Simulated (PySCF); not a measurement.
**How the method changes the constants of AtC**

State: ²Π (doublet), unpaired electrons π ↑. Set-up: basis At def2-SVP with ECP60, C def2-SVP; scalar-relativistic core potentials; PySCF 2.14. De refers to At + C in their high-spin ground configurations, without counterpoise correction. The functionals are run spin-unrestricted. A positive dipole means At(−)C(+). Levels whose curve was spin-contaminated or gave no clean fit are not listed.

```csv
Level,Re (Å),ωe (cm⁻¹),De (eV),μ (D),"CPU s a point (SCF and correlation, without the integrals)"
UHF-CCSD,2.178,549,1.89,n/a,n/a
UHF-CCSD(T),2.181,554,2.10,n/a,2.8
LDA,2.138,598,3.69,-2.27,0.46
PBE,2.167,572,3.14,-2.15,0.69
BLYP,2.194,546,2.91,-2.01,0.39
r²SCAN,2.163,576,2.68,-2.03,0.84
PBE0,2.148,592,2.63,-2.01,0.73
r²SCAN0,2.150,590,2.31,-1.89,0.83
ωB97X,2.138,602,2.24,-2.03,0.61
```

The bond length runs from 2.138 Å (LDA) to 2.194 Å (BLYP). De spans 1.89 eV (UHF-CCSD, coupled cluster) to 3.69 eV (LDA, local density).

Correlated steps freeze 5 core orbitals. Correlated levels converge slowly with the basis: in double zeta they bind strong bonds too weakly, by up to about 1 eV, and carry superposition errors of some tenths. Spin–orbit coupling is left out, which matters for elements this heavy, above all for dissociation energies. The state is the lowest determinant that a PBE0 search found; another state may lie lower at other levels.

The whole job (state search and all levels along the bond) took about 1.5 min on 1 thread of Arm Neoverse V1 (shared host), peak memory 0.46 GiB.
